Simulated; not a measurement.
Values are calculated unless marked as measured or tabulated.
The lutetium ion Lu+, configuration [Kr] 4d10 4f14 5s1.75 5p6 6s2 5d0.25 (fractional occupations, a model configuration). Code: a radial shooting solver on a logarithmic mesh with Libxc functionals. Model: scalar-relativistic Kohn-Sham, r2SCAN, spin-polarised, spherical densities, finite nucleus; open shells are filled with parallel spins first (spin-orbit coupling, left out, can overturn this in heavy ions); meta-GGA in the generalised Kohn-Sham scheme; Fermi nuclear charge, rms radius 5.37 fm.

Normalised radial functions P(r) = r R(r), r in bohr:

r,5p up,6s up,6s down
0.00391,0.0135,0.0456,0.0451
0.005341,0.0225,0.0524,0.0518
0.007239,0.0364,0.0566,0.0560
0.00989,0.0585,0.0559,0.0553
0.01351,0.0909,0.0464,0.0459
0.01846,0.1345,0.0245,0.0242
0.02522,0.1845,-0.0110,-0.0109
0.03445,0.2254,-0.0539,-0.0533
0.04706,0.2254,-0.0861,-0.0851
0.06378,0.1471,-0.0802,-0.0794
0.08714,-0.0314,-0.0164,-0.0162
0.119,-0.2468,0.0821,0.0812
0.1626,-0.3277,0.1282,0.1268
0.2222,-0.1112,0.0377,0.0373
0.3035,0.3038,-0.1330,-0.1315
0.4147,0.4954,-0.1750,-0.1730
0.562,0.1605,0.0149,0.0148
0.7678,-0.4965,0.2609,0.2580
1.049,-0.9451,0.2690,0.2662
1.433,-0.9059,-0.0285,-0.0272
1.958,-0.5502,-0.4163,-0.4109
2.674,-0.2147,-0.6342,-0.6305
3.654,-0.0531,-0.5572,-0.5585
4.952,-0.0078,-0.3061,-0.3111
6.765,-0.0005,-0.0936,-0.0973
9.242,0.0000,-0.0142,-0.0152
12.63,0.0000,-0.0009,-0.0010

5p up: eigenvalue -42.598 eV, 3 radial nodes at r = 0.0832, 0.243, 0.609 bohr, <r> = 1.37 bohr, 90 % of the charge inside 2.02 bohr. 6s up: eigenvalue -11.402 eV, 5 radial nodes at r = 0.0231, 0.0920, 0.238, 0.552, 1.40 bohr, <r> = 3.26 bohr, 90 % of the charge inside 4.71 bohr. 6s down: eigenvalue -11.239 eV, 5 radial nodes at r = 0.0231, 0.0920, 0.238, 0.552, 1.40 bohr, <r> = 3.28 bohr, 90 % of the charge inside 4.74 bohr.

Time and hardware: the run behind this took 0.33 s (wall time) on one thread of AMD EPYC 7R43. The host was shared with other jobs.
